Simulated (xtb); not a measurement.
Br2Hg, triplet, geometry from GFN2-xTB (such geometries of metal compounds can be far from the true shape) (a higher spin typed on purpose: for a closed-shell molecule this is an excited state).

Here is a job for xtb.
```
$ xtb mol.xyz --gfn 1 --uhf 2 --json

# file mol.xyz
3

Hg     0.93291155     0.23510093     0.18600654
Br    -1.24373165     1.56232255    -1.63638007
Br    -0.88863761    -2.09969611     1.21122227
```

Give the partial charges in atom order at the level GFN1-xTB in xtb.

Hg1 0.11, Br2 -0.05, Br3 -0.05

What total energy does GFN1-xTB give?

-8.5872 Eh

Give the dipole moment at the level GFN1-xTB.

1.35 D
